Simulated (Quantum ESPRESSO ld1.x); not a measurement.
Bk5+, configuration [Rn] 5f6. Calculated with ld1.x of Quantum ESPRESSO 7.5: Dirac Kohn-Sham, PBEsol, spin-unpolarised, spherical densities, point nucleus; open shells are shared between the two j in proportion to 2j + 1.

Normalised radial functions P(r) = r R(r) (large component), r in bohr:

r	5p3/2	5d3/2	6p3/2
0.0005975	0.0015	0.0000	0.0006
0.0006901	0.0019	0.0000	0.0008
0.0008034	0.0025	0.0001	0.0011
0.0009278	0.0033	0.0001	0.0014
0.001071	0.0043	0.0001	0.0019
0.001237	0.0056	0.0002	0.0024
0.001429	0.0072	0.0002	0.0031
0.001664	0.0095	0.0003	0.0041
0.001921	0.0123	0.0004	0.0053
0.002219	0.0159	0.0006	0.0068
0.002563	0.0204	0.0008	0.0088
0.00296	0.0262	0.0011	0.0113
0.003418	0.0335	0.0015	0.0144
0.003979	0.0433	0.0021	0.0187
0.004595	0.0549	0.0030	0.0237
0.005307	0.0694	0.0042	0.0299
0.006129	0.0871	0.0058	0.0375
0.007078	0.1086	0.0082	0.0468
0.00824	0.1358	0.0116	0.0585
0.009517	0.1664	0.0162	0.0717
0.01099	0.2016	0.0226	0.0868
0.01269	0.2410	0.0313	0.1038
0.01466	0.2836	0.0432	0.1221
0.01707	0.3300	0.0604	0.1421
0.01971	0.3720	0.0821	0.1601
0.02276	0.4074	0.1104	0.1753
0.02629	0.4301	0.1467	0.1849
0.03036	0.4325	0.1918	0.1858
0.03534	0.4041	0.2494	0.1732
0.04081	0.3398	0.3123	0.1452
0.04714	0.2339	0.3802	0.0993
0.05444	0.0868	0.4473	0.0356
0.06287	-0.0927	0.5043	-0.0418
0.07261	-0.2847	0.5383	-0.1244
0.08452	-0.4665	0.5322	-0.2019
0.09762	-0.5769	0.4704	-0.2479
0.1127	-0.5858	0.3425	-0.2491
0.1302	-0.4649	0.1474	-0.1937
0.1504	-0.2132	-0.1005	-0.0818
0.175	0.1523	-0.3818	0.0776
0.2022	0.5106	-0.6128	0.2297
0.2335	0.7745	-0.7482	0.3346
0.2696	0.8455	-0.7356	0.3484
0.3114	0.6684	-0.5493	0.2487
0.3625	0.2305	-0.1807	0.0360
0.4187	-0.3252	0.2703	-0.2118
0.4835	-0.8747	0.7289	-0.4238
0.5584	-1.2781	1.0990	-0.5210
0.6449	-1.4467	1.3075	-0.4546
0.7507	-1.3629	1.3234	-0.2101
0.867	-1.1068	1.1728	0.1289
1.001	-0.7836	0.9250	0.4850
1.156	-0.4845	0.6520	0.7728
1.335	-0.2604	0.4101	0.9339
1.542	-0.1205	0.2288	0.9498
1.796	-0.0447	0.1072	0.8322
2.074	-0.0145	0.0450	0.6436
2.395	-0.0038	0.0160	0.4375
2.766	-0.0008	0.0047	0.2603
3.194	-0.0001	0.0011	0.1339
3.718	0.0000	0.0002	0.0553
4.294	0.0000	0.0000	0.0197
4.959	0.0000	0.0000	0.0056

5p3/2: eigenvalue -297.75 eV, 3 radial nodes at r = 0.0585, 0.165, 0.386 bohr, <r> = 0.700 bohr, 90 % of the charge inside 0.994 bohr. 5d3/2: eigenvalue -192.34 eV, 2 radial nodes at r = 0.142, 0.385 bohr, <r> = 0.768 bohr, 90 % of the charge inside 1.11 bohr. 6p3/2: eigenvalue -75.381 eV, 4 radial nodes at r = 0.0583, 0.163, 0.370, 0.823 bohr, <r> = 1.59 bohr, 90 % of the charge inside 2.25 bohr.

Cost: the calculation behind this took 2.1 s (wall time) on one thread (processor not recorded).
